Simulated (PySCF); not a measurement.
FK, charge +1, doublet, at the geometry of the source list (a state made from the parent by changing its charge; the spin is typed, not shown lowest). Base run: HF/6-311G** (PySCF).

Geometry (Å):
```xyz
2

K     -0.5398    -0.4452    -0.7292
F      0.5398     0.4452     0.7292
```
Charge +1, spin multiplicity 2.
Orbitals are unrestricted.
All else is at PySCF's defaults.
Base energy -698.36113 Eh.

Variants of this job, named by their change:

```csv
change,ΔE vs base (eV),<S^2>,SCF cycles
base,0.00,0.753,10
charge = 2; multiplicity = 3,22.18,2.006,10
charge = 3; multiplicity = 2; reference = restricted open-shell,63.52,0.750,15
charge = 0; multiplicity = 1,…,0.000,9
reference = restricted open-shell,0.11,0.750,10
charge = 1; multiplicity = 6,…,…,21
charge = 2; multiplicity = 1,25.85,0.000,9
charge = 2; multiplicity = 3; reference = restricted open-shell,…,2.000,11
charge = 1; multiplicity = 4,12.98,3.756,11
charge = 3; multiplicity = 2,63.43,0.757,14
```

### Question
Fill in the missing entries.

### Answer

- charge = 0; multiplicity = 1, ΔE vs base (eV): -7.61
- charge = 1; multiplicity = 6, ΔE vs base (eV): 33.59
- charge = 1; multiplicity = 6, <S^2>: 8.764
- charge = 2; multiplicity = 3; reference = restricted open-shell, ΔE vs base (eV): 22.36

Open shells are given as the SCF converged; they aren't shown to be the lowest states, and a large step between rows can be another state.

All states are at the same geometry, so the differences are vertical. Another spin state of an ion may lie lower. Anions depend strongly on diffuse functions, and one that lies above the neutral species isn't bound at this level. A row whose <S^2> is well above S(S+1) is a mixture of spin states.
